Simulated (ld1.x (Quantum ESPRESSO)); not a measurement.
# Transferability test, PAW potential for radium

ld1.x (Quantum ESPRESSO) 7.5 input, shortened:

```
&input
   title='Ra', zed=88., rel=1, dft='PBE', iswitch=3,
   config='[Rn] 6d0 7s2 7p0'
 /
 &inputp
   pseudotype=3, lpaw=.true., tm=.true., lloc=-1, rcloc=2.65,
   nlcc=.true., new_core_ps=.true.,
   which_augfun='BESSEL', rmatch_augfun=1.85
 /
6
6S  1  0   2.00   0.00  2.15  2.55  0.0
7S  2  0   2.00   0.00  2.15  2.55  0.0
6P  2  1   6.00   0.00  2.80  3.25  0.0
7P  3  1   0.00   0.00  2.80  3.25  0.0
6D  3  2   0.00   0.00  2.75  3.55  0.0
6D  3  2   0.00   1.90  2.75  3.55  0.0
 &test
   configts(1)='6s2 6p6 6d0 7s2 7p0'
 /
```

Energies are relative to the spin-unpolarised reference configuration 6s2 6p6 6d0 7s2 7p0; without spin polarisation the order of configurations can differ from experiment. Not all tests gave a result: test run stopped at test 4 of 7 (negative rho).

Its overlap operator is not positive definite in a basis up to 400 Ry (lowest eigenvalue s -0.74, p -0.05), so the file is unfit for use: the generalised eigenproblem breaks down once the basis is large enough, and its test numbers describe a broken file.

```json
{"valence configuration": "6s2 6p6 6d0 7s1 7p0", "charge": "+1", "ΔE all-electron (eV)": "5.445", "error AE − PS (meV)": "-1.6"}
{"valence configuration": "6s2 6p6 6d0 7s0 7p0", "charge": "+2", "ΔE all-electron (eV)": "15.593", "error AE − PS (meV)": "-2.2"}
{"valence configuration": "6s2 6p6 6d0 7s1.5 7p0", "charge": "+0.5", "ΔE all-electron (eV)": "2.169", "error AE − PS (meV)": "-0.6"}
```

The ghost test of this file was not conclusive.

Timing: the calculation behind this took 2.5 s of wall time on one thread (processor not recorded).
